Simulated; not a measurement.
A set of 12 reactions (group exchange), with CCSD(T)/CBS values in kJ/mol:

```tsv
reaction	ΔE
`CF` + `C1N[SiH2]1` → `C[SiH]1CN1` + H–F	-103.6
`F[SiH]([SeH])O[SiH3]` + `[SH][SnH3]` → `[SiH3][SnH2][SH]` + `O[SiH](F)[SeH]`	68.1
`O[SiH]([GeH3])[CH2][GaH2]` + SiH₄ → `O[SiH]([SiH3])[GeH3]` + `[CH3][GaH2]`	47.6
`P[TeH]` + `CBN` → `CB(N)P` + H₂Te	22.2
`CCCSCC` + `[SiH3]S` → `CC[SiH2]S` + `CCSC`	-32.3
`[NH2][AlH][SiH2][TeH]` + `[OH][GeH3]` → `[OH][GeH2][TeH]` + `[NH2][AlH][SiH3]`	-3.1
`[Cl][In]([Cl])[I]` + `C=C` → `C=[CH][In]([Cl])[Cl]` + HI	143.5
`[SiH3]BS[SiH3]` + `C=CCBr` → `[SiH3]BCBr` + `C=CS[SiH3]`	88.0
`O[SiH](I)[SiH2]F` + `CF` → `O[SiH](I)CF` + `F[SiH3]`	2.8
`C[O][Ge][Cl]` + `CCC(C)S` → `C[O][Ge][SH]` + `CCC(C)Cl`	43.0
`CB[SiH2][SiH2][AlH2]` + `CBF` → `CBB(C)F` + `[AlH2][SiH2][SiH3]`	20.3
`[F][InH][SH]` + `CC` → `C[CH2][InH][F]` + H₂S	113.0
```

Computed with an electronic-structure code on PBE0-D4/def2-TZVP structures; ΔE is electronic, products minus reactants. CCSD(T)/CBS is the MP2 limit (def2-TZVPP, def2-QZVPP) plus CCSD(T) − MP2 in def2-TZVPP, frozen cores. This one scheme is used for every species. Functionals use def2-TZVPP. B3LYP here is the variant with VWN-RPA as its local correlation; programs differ in this. Elements past krypton have def2 core potentials. For Br, Ga, Ge, I, In, Se, Sn, Te outer-core shells are correlated without core-valence functions, which leaves a few kJ/mol of doubt a bond. Scalar relativity is left out up to krypton. One conformer a species, not always the lowest. Close contacts that the SMILES don't draw, and that count in the energies: Ga···O 2.24 Å in `O[SiH]([GeH3])[CH2][GaH2]`; Br···B 2.29 Å in `[SiH3]BCBr`.

(1) Give the mean, mean absolute and largest difference (level minus CCSD(T)/CBS, kJ/mol) for: PBE-D4, r2SCAN-D4, PBE0-D4, ωB97M-V, PBE, B3LYP, MP2/def2-TZVPP, SCS-MP2/def2-TZVPP, CCSD/def2-TZVPP, CCSD(T)/def2-TZVPP, MP2/def2-QZVPP, SCS-MP2/def2-QZVPP, MP2/CBS(def2), CCSD/CBS(def2). (An estimate is asked.)

The largest T1 diagnostic in the set is 0.016, for `[F][InH][SH]` (customary mark 0.02).

CCSD(T)/CBS is a level of theory with its own doubt, and the functionals carry their triple-zeta basis error, so these figures describe this set and don't rank the functionals.

Answers

(1) Computed: 
| level | mean | mean absolute | largest |
| --- | --- | --- | --- |
| PBE-D4 | -3.3 | 7.4 | -20.6 |
| r2SCAN-D4 | -0.6 | 3.8 | 8.3 |
| PBE0-D4 | -1.2 | 4.9 | -12.7 |
| ωB97M-V | -0.2 | 3.4 | 7.5 |
| PBE | -4.0 | 8.4 | -22.1 |
| B3LYP | -0.8 | 7.5 | 21.5 |
| MP2/def2-TZVPP | -0.3 | 3.4 | 9.9 |
| SCS-MP2/def2-TZVPP | 0.8 | 4.4 | 11.5 |
| CCSD/def2-TZVPP | -0.4 | 4.1 | -9.0 |
| CCSD(T)/def2-TZVPP | -0.9 | 3.5 | -11.7 |
| MP2/def2-QZVPP | 0.2 | 3.1 | -9.0 |
| SCS-MP2/def2-QZVPP | 1.3 | 3.1 | 10.1 |
| MP2/CBS(def2) | 0.5 | 3.8 | -11.1 |
| CCSD/CBS(def2) | 0.4 | 1.9 | -4.9 |

Wall-clock times of runs on species here (2 to 18 atoms): PBE-D4/def2-TZVPP single point (47 runs), 0.2 to 7.5 s each on 2 to 4 threads, plus one NVIDIA H100 GPU for 2 of the runs; B97M-V/def2-TZVPP single point (42 runs), 0.45 to 16 s each on 2 to 4 threads, plus one NVIDIA H100 GPU for 2 of the runs; MP2/def2-QZVPP single point (35 runs), 4.4 to 46 s each on 2 to 4 threads, plus one NVIDIA H100 GPU for 2 of the runs; PBE0-D4/def2-TZVP vibrational analysis (40 runs), 1.2 s to 5.4 min each on 2 to 4 threads, plus one NVIDIA H100 GPU for one of the runs. They ran on various AMD EPYC, Arm Neoverse and Intel Xeon processors (where recorded). Some hosts and some GPUs were shared with other jobs. The program was a development build.
